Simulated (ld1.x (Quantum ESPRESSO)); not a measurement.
**Pseudopotential generation for lead: PAW, PBE, scalar-relativistic.**

ld1.x (Quantum ESPRESSO) 7.5 input, shortened:

```
&input
   title='Pb', zed=82., rel=1, dft='PBE', iswitch=3,
   config='[Xe] 4f14 5d10 6s2 6p0.5'
 /
 &inputp
   pseudotype=3, lpaw=.true., tm=.true., lloc=-1, rcloc=1.95,
   nlcc=.true., rcore=0.50,
   which_augfun='PSQ', rmatch_augfun_nc=.true.
 /
8
6S  1  0   2.00   0.00  1.45  1.60  0.0
6S  1  0   0.00  -1.10  1.45  1.60  0.0
6P  2  1   0.50   0.00  1.90  2.60  0.0
6P  2  1   0.00  -0.30  1.90  2.60  0.0
5D  3  2  10.00   0.00  2.05  2.45  0.0
5D  3  2   0.00  -1.35  2.05  2.45  0.0
4F  4  3  14.00   0.00  0.50  0.65  0.0
4F  4  3   0.00  -9.70  0.50  0.65  0.0
 &test
   configts(1)='4f14 5d10 6s2 6p0.5'
 /
```

All-electron outer shells of the reference configuration (PBE, scalar-relativistic, ld1.x):

```
shell  level (eV)  outermost node (bohr)  outermost maximum (bohr)
   5s     -156.25                   0.45                      0.79
   4f     -145.00                      –                      0.35
   5p      -97.93                   0.49                      0.88
   5d      -33.21                   0.52                      1.07
   6s      -23.23                   1.01                      1.93
   6p      -13.42                   1.18                      2.47
```

(1) Does the generator finish with these settings?

## Answers

(1) No. ld1.x (Quantum ESPRESSO) 7.5 stopped with "compute_chi: chi too large beyond r_c": the function χ = (ε − T − V_loc)φ does not vanish beyond the cutoff radius.

The run behind this lasted 0.14 s of wall time on one thread (processor not recorded).
